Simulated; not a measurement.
Results of a calculation; reference values are marked as such.
Species: Dy IV. Configuration: [Kr] 4d10 4f9.25 5s2 5p5.75 (fractional occupations, a model configuration). Code: a radial shooting solver on a logarithmic mesh with Libxc functionals. Model: scalar-relativistic Kohn-Sham, r2SCAN, spin-unpolarised, spherical densities, finite nucleus; meta-GGA in the generalised Kohn-Sham scheme; Fermi nuclear charge, rms radius 5.2218 fm.

X-ray form factor f0, the Fourier transform of the density (f0(0) = 63):

| sin(theta)/lambda (1/angstrom) | f0 (electrons) |
|---|---|
| 0.05 | 62.382 |
| 0.1 | 60.627 |
| 0.15 | 57.995 |
| 0.2 | 54.825 |
| 0.25 | 51.442 |
| 0.3 | 48.097 |
| 0.4 | 42.052 |
| 0.5 | 37.054 |
| 0.6 | 32.909 |
| 0.8 | 26.388 |
| 1 | 21.740 |
| 1.25 | 18.009 |
| 1.5 | 15.642 |
| 2 | 12.102 |

Run time: the calculation behind this took 0.15 s of wall time on one thread (processor not recorded).
